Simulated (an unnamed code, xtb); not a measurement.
One start, two levels: AlBCl4, start arrangement: two intended bridges, folded.

```xyz
6

Al    -0.0740    -1.0735    -0.7980
B      0.7530     0.6794     1.0471
Cl    -0.7631    -2.5343    -2.3356
Cl     1.3277     1.8978     2.3296
Cl     0.2338     1.2762    -1.2277
Cl    -1.4775    -0.2454     0.9848
```
Charge 0, spin multiplicity 1.

With GFN2-xTB in xtb the first stationary point (not proven a minimum (small imaginary modes left: 12i cm⁻¹)) lies 3.04 eV below the start; the atoms rearrange to a network that is three-dimensional, 5 bonds (1 Al with 4 neighbours, 1 B with 2 neighbours, 4 Cl with 1 neighbour); point group Cs.

**Question.** What does PBE0-D3(BJ)/def2-TZVP, restricted (unnamed code) give from the same start?

**Answer.** A different structure: the first stationary point (very flat minimum (lowest mode 8 cm⁻¹; its symmetry is not resolved)) lies 4.03 eV below the start; the atoms rearrange to a network that is three-dimensional, 5 bonds (1 Al with 3 neighbours, 1 B with 3 neighbours, 4 Cl with 1 neighbour), SMILES Cl[B](Cl)[Al]([Cl])[Cl]; point group C2v.
Distances (Å): Al1–B2 2.112, Al1–Cl3 2.087, Al1–Cl6 2.087, B2–Cl4 1.745, B2–Cl5 1.745; angles (°): B2–Al1–Cl3 121.0, B2–Al1–Cl6 120.8, Cl3–Al1–Cl6 118.2, Al1–B2–Cl4 120.9, Al1–B2–Cl5 120.8, Cl4–B2–Cl5 118.3.  Bonds are judged by distance (1.2 times the sum of covalent radii, 1.32 for bridging hydrogen, 1.5 where pieces are held stiffly; atoms across a flat four-ring of two O, N, S or halogen bridges, and doubly bridged s-block atoms, are not joined).
